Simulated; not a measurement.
Calculated with an electronic-structure code (gas phase, PBE0-D4/def2-TZVP geometries, no zero-point term in ΔE). CCSD(T)/CBS adds triple-zeta CCSD(T) − MP2 to the extrapolated MP2 energy (def2 sets, frozen cores). DFT in def2-TZVPP. Elements past krypton have def2 core potentials. For Ga, In, Se outer-core shells are correlated without core-valence functions, which leaves a few kJ/mol of doubt a bond. Scalar relativity is left out up to krypton. One conformer a species, not always the lowest.

Consider the redistribution: `[F][GaH][SeH]` + `C=[C]([GaH2])[InH2]` → `C=[C]([GaH2])[GaH][F]` + `[SeH][InH2]`.

```
      level  ΔE (eV)
 r2SCANh-D4    -0.37
HF/def2-SVP    -0.44
```

**Question.** What does CCSD(T)/CBS give? (Best estimate.)

**Answer.** Computed: -0.37 eV. The listed levels differ from it by 0.00, -0.07 eV.

Largest T1 diagnostic among the species: 0.014.

In def2-TZVPP, CCSD(T) changes the Hartree–Fock value by +0.08 eV (the triples alone add +0.01 eV) and MP2 changes it by +0.09 eV. Leaving LDA and LC-ωPBE aside and taking each functional with its dispersion term where it has one, the values, not all of them listed here, spread over 0.04 eV, from BHLYP-D4 to B97M-V.

CCSD(T)/CBS has its own doubt, a few kJ/mol and more with outer-core shells, so smaller differences from it don't rank the levels.

Wall-clock times of runs on species here: PBE0-D4/def2-TZVP vibrational analysis (4 runs), 59 s to 6.4 min each. They ran on 2 threads of AMD EPYC 7R13 or Arm Neoverse V1 (where recorded), plus one NVIDIA H100 GPU for one of the runs. Some shared hosts and GPUs; development build.
